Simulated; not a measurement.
Input for the program:
Input:
```yaml
crystal:
  periodic: [false, false, false]
  atoms:
    - {symbol: Sb, position_ang: [0.06803369, -0.35497721, -0.11283978]}
    - {symbol: Cl, position_ang: [2.30879898, 0.20561219, -1.11913672]}
    - {symbol: Cl, position_ang: [0.53695184, 0.42701838, 2.04194879]}
    - {symbol: Cl, position_ang: [-0.84911567, 1.69127953, -0.73040860]}
    - {symbol: Cl, position_ang: [-2.17222003, -1.28992494, 0.63947968]}
basis:
  gaussian:
    orbitals: STO-3G
hamiltonian:
  xc: pbe
magnetization: {spin_polarized: true, initial_magnetization: 1}
relax: {}
```

Question: What does this run give for the Mulliken (on the basis functions themselves) charges in atom order, <S^2>, total energy at the end of the optimisation, dipole moment, number of basis functions?

Answer: 
```
Item                                                                                                               Value
------------------------------------------------------------------  ----------------------------------------------------
Mulliken (on the basis functions themselves) charges in atom order  Sb1 0.95, Cl2 -0.24, Cl3 -0.23, Cl4 -0.23, Cl5 -0.24
<S^2>                                                                                                              0.752
total energy at the end of the optimisation                                                                -8072.8855 Eh
dipole moment                                                                                                     1.73 D
number of basis functions                                                                                             63
```
